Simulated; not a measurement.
Effect of the nuclear size on the einsteinium ion Es+, [Rn] 5f11 7s1. All-electron calculation, Dirac Kohn-Sham, LDA (Slater exchange, Perdew-Wang correlation), spin-unpolarised, spherical densities, finite nucleus; open shells are shared between the two j in proportion to 2j + 1; Fermi nuclear charge, rms radius 5.85 fm. Program: a radial shooting solver on a logarithmic mesh with Libxc functionals. The rms radius is varied about that value; shifts are against it.

rms radius (fm)  total energy shift (eV)  density at nucleus (e/bohr^3)  1s1/2 shift (meV)  2s1/2 shift (meV)  5p1/2 shift (meV)  6s1/2 shift (meV)  6p1/2 shift (meV)  7s1/2 shift (meV)  7p1/2 (empty) shift (meV)
5.0782                              -178                      1.227e+07             -67200             -12300              -19.2              -42.7              -1.78              -3.74                      0.579
5.5521                             -69.7                      1.155e+07             -26400              -4800              -7.56              -16.7             -0.701              -1.47                      0.227
5.8505                                 0                      1.115e+07              0.000              0.000              0.000              0.000              0.000              0.000                      0.000
6.1196                              63.9                      1.082e+07              24200               4400               6.94               15.3              0.645               1.34                     -0.207
6.8451                               241                      1.003e+07              91000              16600               26.3               57.6               2.45               5.05                     -0.780

Slopes of the eigenvalues against <r^2> in GHz/fm^2, as finite differences over the two radii next to the reference (eigenvalue slopes, not the field-shift constants of lines): 1s1/2 1840000, 2s1/2 336000, 5p1/2 529, 6s1/2 1170, 6p1/2 49.1, 7s1/2 102, 7p1/2 (empty) -15.9.

Timing: 5 timed runs behind this took 0.36 to 0.37 s of wall time each (median 0.37 s), on one thread (processor not recorded).
